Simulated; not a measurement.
Zn2+, configuration [Ne] 3s1 3p6 3d10 4p1 (not the ground configuration).

Method: scalar-relativistic Kohn-Sham, SCAN, spin-polarised, spherical densities, finite nucleus; open shells are filled with parallel spins first; meta-GGA in the generalised Kohn-Sham scheme; Fermi nuclear charge, rms radius 3.9283 fm; computed with a radial shooting solver on a logarithmic mesh with Libxc functionals.

Energy parts (eV):
| part | energy |
|---|---|
| total | -48713.956 |
| kinetic | 49488.743 |
| electron-nucleus | -116563.654 |
| Hartree | 20284.212 |
| exchange-correlation | -1923.257 |

Orbitals (lengths in bohr, moments of r in powers of bohr; <r^-3> diverges for s and p1/2):
orbital  occ.  eigenvalue (eV)      <r>     <r^2>  <r^-3>   <1/r>
1s up       1        -9591.925  0.05031  0.003406       -   30.22
1s down     1        -9590.969  0.05031  0.003406       -   30.22
2s up       1        -1203.828   0.2258   0.06017       -   6.606
2s down     1        -1203.324   0.2258   0.06018       -   6.603
2p up       3        -1046.249   0.1981   0.04815   796.4   6.466
2p down     3        -1045.467   0.1982   0.04816   796.0   6.464
3s up       1        -166.8446   0.6746    0.5246       -   2.106
3p up       3        -118.9625   0.7030    0.5811   104.9   1.956
3p down     3        -116.1416   0.7066    0.5876   104.0   1.947
3d up       5         -41.8309   0.8160    0.8531   10.51   1.607
3d down     5         -39.9495   0.8219    0.8647   10.42   1.598
4p up       1         -18.8601    2.529     7.277   7.229  0.5050

The highest occupied level is 4p up at -18.860 eV. The electron density at the nucleus is 2.514e+04 e/bohr^3 (large components only). Spin moment in Bohr magnetons: 2.

Empty levels of this run are not shown, since the potential may be unsettled where no density lies.

Cost: the run behind this took 0.23 s on one thread (processor not recorded).
